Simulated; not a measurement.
Harmonic frequencies (cm⁻¹) at PBE0-D4/def2-TZVP from the program: 137, 138, 139, 263, 376, 377, 779, 930, 931, 963, 1014, 1014, 1092, 1308, 1308, 1389, 1390, 1412, 1457, 1460, 1460, 1479, 1485, 1485, 2950, 2950, 2959, 3060, 3060, 3062, 3108, 3112, 3112.

**Question.** Which molecule is it?
A. `[CH2]OC`•
B. `C[C](C)C`•
C. `C[N][SiH2]F`•
D. `C[CH]CC`•

**Answer.** B.

Wall times of runs on species here: PBE0-D4/def2-TZVP vibrational analysis (4 runs), 72 s to 2.6 min each. They ran on 2 to 4 threads of various Arm Neoverse and Intel Xeon processors (where recorded). Some shared hosts; development build.
